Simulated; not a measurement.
**Molecular dynamics of Cl₂GaH**

Input:

```yaml
crystal:
  periodic: [false, false, false]
  atoms:
    - { symbol: Ga, position_ang: [0.018384, 0.0, -0.010607] }
    - { symbol: Cl, position_ang: [-0.069504, 0.0, 2.141009] }
    - { symbol: H, position_ang: [1.359825, 0.0, -0.785081] }
    - { symbol: Cl, position_ang: [-1.888905, 0.0, -1.010321] }
basis:
  gaussian: { orbitals: def2-mTZVP }
hamiltonian:
  xc: b3lyp
  dispersion: d4
md:
  timestep: 0.5
  n_steps: 500
  ensemble: nvt_langevin
  temperature: 100.0
  initial_velocities: maxwell_boltzmann
  seed: 212717
  friction: 0.02
```

Run as:

```bash
$ dft run input.yaml --threads 2 --pin off --max-ram 3072MiB --backend cpu --events-out ev --progress --plain --runs-dir out
```

It starts from a relaxed structure.

Output, in part (step lines, the closing report, with atoms numbered from 0):

```
md step     0: t =     0.00 fs  T =    75.0 K  F+E_penalty+E_count = -77445.33075629 eV  E_kin = 0.038778 eV  (24 SCF iters)
md step     1: t =     0.50 fs  T =    71.6 K  F+E_penalty+E_count = -77445.33048827 eV  E_kin = 0.037032 eV  (19 SCF iters)
md step     2: t =     1.00 fs  T =    68.2 K  F+E_penalty+E_count = -77445.32964869 eV  E_kin = 0.035279 eV  (19 SCF iters)
md step     3: t =     1.50 fs  T =    75.5 K  F+E_penalty+E_count = -77445.32816764 eV  E_kin = 0.039026 eV  (19 SCF iters)
md step     4: t =     2.00 fs  T =    58.7 K  F+E_penalty+E_count = -77445.32620418 eV  E_kin = 0.030339 eV  (19 SCF iters)
md step     5: t =     2.50 fs  T =    77.6 K  F+E_penalty+E_count = -77445.32396424 eV  E_kin = 0.040114 eV  (19 SCF iters)
md step     6: t =     3.00 fs  T =    83.9 K  F+E_penalty+E_count = -77445.32170757 eV  E_kin = 0.043405 eV  (19 SCF iters)
md step     7: t =     3.50 fs  T =    76.8 K  F+E_penalty+E_count = -77445.32012010 eV  E_kin = 0.039704 eV  (19 SCF iters)
[... lines left out ...]
md step   497: t =   248.50 fs  T =    86.0 K  F+E_penalty+E_count = -77445.28733136 eV  E_kin = 0.044457 eV  (18 SCF iters)
md step   498: t =   249.00 fs  T =    91.8 K  F+E_penalty+E_count = -77445.28596828 eV  E_kin = 0.047467 eV  (18 SCF iters)
md step   499: t =   249.50 fs  T =    80.3 K  F+E_penalty+E_count = -77445.28520987 eV  E_kin = 0.041501 eV  (24 SCF iters)
md step   500: t =   250.00 fs  T =    74.3 K  F+E_penalty+E_count = -77445.28486930 eV  E_kin = 0.038438 eV  (24 SCF iters)
Total energy: -77445.28510746 eV, -2846.0617333995 hartree
Atom 0 at     0.196860     0.015665     0.020929 Å, force     1.003389     0.285923     0.059362 eV/Å
Atom 1 at     0.274580    -0.150455     2.156722 Å, force    -0.120119    -0.088939     0.292877 eV/Å
Atom 2 at     1.588013     0.318353    -0.650909 Å, force    -0.406619    -0.127485    -0.073904 eV/Å
Atom 3 at    -1.708170    -0.091873    -0.888656 Å, force    -0.476651    -0.069499    -0.278335 eV/Å
Dipole moment:     0.241204     0.023454    -0.267442 e Å
```

The steps, from the saved trajectory:

| time (fs) | T (K) | potential energy less start (eV) |
| --- | --- | --- |
| 0.0 | 75 | 0.000 |
| 8.0 | 108 | 0.007 |
| 16.0 | 116 | 0.012 |
| 24.0 | 115 | 0.011 |
| 32.0 | 121 | 0.020 |
| 40.0 | 142 | 0.021 |
| 48.0 | 117 | 0.024 |
| 56.0 | 183 | 0.028 |
| 64.0 | 194 | 0.010 |
| 72.0 | 139 | 0.019 |
| 80.0 | 164 | 0.019 |
| 88.0 | 94 | 0.017 |
| 96.0 | 81 | 0.018 |
| 104.0 | 45 | 0.024 |
| 112.0 | 84 | 0.015 |
| 120.0 | 78 | 0.011 |
| 128.0 | 60 | 0.017 |
| 136.0 | 55 | 0.036 |
| 144.0 | 93 | 0.037 |
| 152.0 | 102 | 0.018 |
| 160.0 | 76 | 0.007 |
| 168.0 | 86 | 0.007 |
| 176.0 | 70 | 0.018 |
| 184.0 | 72 | 0.023 |
| 192.0 | 77 | 0.022 |
| 200.0 | 90 | 0.026 |
| 208.0 | 89 | 0.022 |
| 216.0 | 85 | 0.034 |
| 224.0 | 138 | 0.026 |
| 232.0 | 161 | 0.012 |
| 240.0 | 197 | 0.007 |
| 248.0 | 97 | 0.042 |

All steps were run. A run of 0.25 ps of so small a system gives no equilibrium averages.

The same pairs are bonded in the first frame and the last. Pairs count as bonded within 1.25 times the sum of covalent radii (0.12 Å more for H–H).

Last frame:

```xyz
4
Properties=species:S:1:pos:R:3
Ga 0.197 0.016 0.021
Cl 0.275 -0.150 2.157
H 1.588 0.318 -0.651
Cl -1.708 -0.092 -0.889
```

Run time: 13 min on 2 threads of Arm Neoverse V1 (shared host), peak memory 0.17 GiB.
